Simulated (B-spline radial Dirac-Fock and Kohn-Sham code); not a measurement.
X-ray emission lines of Cm⁴⁷⁺

System: Cm⁴⁷⁺, configuration [Kr] 4d10 4f3.

The computed values come from a radial atomic solver: Dirac-Fock (average of configuration) total-energy differences with a finite nucleus, the Breit interaction including its frequency dependence, and self-energy and vacuum-polarisation corrections. A line energy is the difference of two single-hole energies; the list is a selection of electric-dipole transitions between resolved j subshells. Electron correlation is not included.

```tsv
line	energy (eV)	wavelength (Å)
Kβ2' (K-N3)	127310.6	0.097387
Kβ2'' (K-N2)	126968.9	0.097649
Kβ1 (K-M3)	123442.1	0.10044
Kβ3 (K-M2)	122325.4	0.10136
Kα1 (K-L3)	109266.7	0.11347
Kα2 (K-L2)	104583.6	0.11855
Lγ3 (L1-N3)	23605.9	0.52523
Lγ2 (L1-N2)	23264.2	0.53294
Lγ1 (L2-N4)	23010.7	0.53881
Lγ5 (L2-N1)	22204.3	0.55838
Lβ3 (L1-M3)	19737.4	0.62817
Lβ1 (L2-M4)	19463.8	0.63700
Lβ4 (L1-M2)	18620.7	0.66584
Lβ2 (L3-N5)	18393.2	0.67408
Lβ15 (L3-N4)	18327.6	0.67649
Lβ6 (L3-N1)	17521.2	0.70762
Lη (L2-M1)	17347.6	0.71470
Lα1 (L3-M5)	14999.2	0.82660
Lα2 (L3-M4)	14780.7	0.83882
Lℓ (L3-M1)	12664.5	0.97899
M1-N3	5379.3	2.3048
M2-N4	5268.9	2.3531
M1-N2	5037.7	2.4611
M2-N1	4462.6	2.7783
Mγ (M3-N5)	4217.8	2.9395
M3-N4	4152.2	2.9860
M3-N1	3345.9	3.7056
M4-N3	3263.1	3.7995
Mζ1 (M5-N3)	3044.6	4.0723
Mζ2 (M4-N2)	2921.5	4.2439
```
